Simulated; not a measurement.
Results of a calculation; reference values are marked as such.
Task: Neutral thorium: order these configurations by energy. Code: a radial shooting solver on a logarithmic mesh with Libxc functionals. Model: Dirac Kohn-Sham, relativistic LDA (MacDonald-Vosko exchange, VWN5 correlation), spin-unpolarised, spherical densities, finite nucleus; Fermi nuclear charge, rms radius of each element as measured or else 0.836 A^(1/3) + 0.57 fm. Sub-shells are occupied by j as written (lower j first in brackets). [Rn] 5f(5/2: 1, 7/2: 0) 6d(3/2: 1, 5/2: 0) 7s2; [Rn] 5f(5/2: 1, 7/2: 0) 6d(3/2: 2, 5/2: 0) 7s1; [Rn] 6d(3/2: 1, 5/2: 0) 7s2 7p(1/2: 1, 3/2: 0); [Rn] 6d(3/2: 2, 5/2: 0) 7s1 7p(1/2: 1, 3/2: 0); [Rn] 6d(3/2: 2, 5/2: 0) 7s2; [Rn] 6d(3/2: 3, 5/2: 0) 7s1.

Result: From the lowest, in eV above it: [Rn] 6d(3/2: 2, 5/2: 0) 7s2 0.000; [Rn] 5f(5/2: 1, 7/2: 0) 6d(3/2: 1, 5/2: 0) 7s2 0.215; [Rn] 6d(3/2: 3, 5/2: 0) 7s1 1.171; [Rn] 5f(5/2: 1, 7/2: 0) 6d(3/2: 2, 5/2: 0) 7s1 1.767; [Rn] 6d(3/2: 1, 5/2: 0) 7s2 7p(1/2: 1, 3/2: 0) 2.029; [Rn] 6d(3/2: 2, 5/2: 0) 7s1 7p(1/2: 1, 3/2: 0) 2.745.

Time and hardware: 6 timed runs behind this needed 0.15 to 2.4 s of wall time each (median 0.16 s), on one thread (processor not recorded).
